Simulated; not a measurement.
The numbers below are computed, except where a source is named.
Species: Am49+. Configuration: [Kr] 4d10 (the NIST ground configuration). Level of theory: scalar-relativistic Kohn-Sham, PBEsol, spin-polarised, spherical densities, finite nucleus; Fermi nuclear charge, rms radius 5.9048 fm (a radial shooting solver on a logarithmic mesh with Libxc functionals).

Radial electron density D(r) = 4 pi r^2 rho(r):

r (bohr)   D(r) (e/bohr)
0.0008561          21.39
0.0009653          24.94
0.001088           28.98
0.001217           33.25
0.001373           38.39
0.001547           44.15
0.001745           50.55
0.001967           57.58
0.002218           65.22
0.002501           73.41
0.00282            82.05
0.003179           90.99
0.003585           100.0
0.004042           108.9
0.004557           117.2
0.005097           124.2
0.005747           130.5
0.006479           135.2
0.007306           137.9
0.008237           138.6
0.009287           137.2
0.01047            134.0
0.01181            129.8
0.01331            125.4
0.01501            122.2
0.01692            121.4
0.01908            124.3
0.02151            131.5
0.02406            142.0
0.02713            155.9
0.03059            170.4
0.03449            182.3
0.03889            188.5
0.04384            187.4
0.04943            179.2
0.05574            166.9
0.06284            155.7
0.07085            150.4
0.07989            153.9
0.09007            164.0
0.1016             173.9
0.1136             175.5
0.1281             163.3
0.1444             138.0
0.1628             107.8
0.1836             84.44
0.207              75.48
0.2334             79.26
0.2631             86.16
0.2967             85.55
0.3345             72.99
0.3771             52.18
0.4252             30.80
0.4756             15.66
0.5363             6.134
0.6046             1.893
0.6817            0.4491
0.7686           0.07949
0.8667           0.01015
0.9771         0.0009007

D(r) has 4 maxima, at r = 0.00804, 0.0405, 0.109, 0.278 bohr, and minima at 0.0164, 0.0720, 0.210 bohr, inside which lie 1.83, 10.93, 29.06 electrons.

Cost: the calculation behind this needed 0.19 s (wall time) on one thread (processor not recorded).
